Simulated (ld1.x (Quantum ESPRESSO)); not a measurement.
Sc (Z = 21): what ld1.x (Quantum ESPRESSO) 7.5 does with a changed input

Command:

```bash
ld1.x < Sc.in > Sc.out
```

Input:

```
&input
   title='Sc', zed=21., rel=3, dft='PZ', iswitch=3,
   config='[Ar] 3d1 4s0 4p0',
   nld=3, rlderiv=3.25, eminld=-3.0, emaxld=5.0, deld=0.02
 /
 &inputp
   pseudotype=3, lpaw=.true., tm=.true., lloc=-1, rcloc=2.20,
   nlcc=.true., new_core_ps=.true., rcore=1.20,
   which_augfun='PSQ', rmatch_augfun_nc=.true.,
   file_pseudopw='Sc.UPF', file_wfcaegen='ae.wfc', file_wfcncgen='nc.wfc', file_beta='beta', file_chi='chi', file_wfcusgen='us.wfc'
 /
6
4S  1  0   0.00   0.00  2.30  3.00  0.0
4S  1  0   0.00   0.90  2.30  3.00  0.0
4P  2  1   0.00   0.00  2.10  2.40  0.0
4P  2  1   0.00   1.60  2.10  2.40  0.0
3D  3  2   1.00   0.00  1.65  2.30  0.0
3D  3  2   0.00   4.00  1.65  2.30  0.0
 &test
   configts(1)='3d1 4s0 4p0'
 /
```

This is an input that runs to its end, with one change: rel changed from 1 to 3. The unchanged file is no sound one. Note: ghost state, extra bound levels that the all-electron valence spectrum of the same l lacks: p at -20.6 eV. A true bound ghost makes a file unfit for plane-wave use.

How does the run end?

The program refuses the input: "ld1_readin: wrong rel".

```
Program LD1 v.7.5

 %%%%%%%%%%%%%%%%%%%%%%%%%%%%%%%%%%%%%%%%%%%%%%%%%%%%%%%%%%%%%%%%%%%%%%%%%%%%%%
     Error in routine ld1_readin (1):
     wrong rel
 %%%%%%%%%%%%%%%%%%%%%%%%%%%%%%%%%%%%%%%%%%%%%%%%%%%%%%%%%%%%%%%%%%%%%%%%%%%%%%

     stopping ...
```
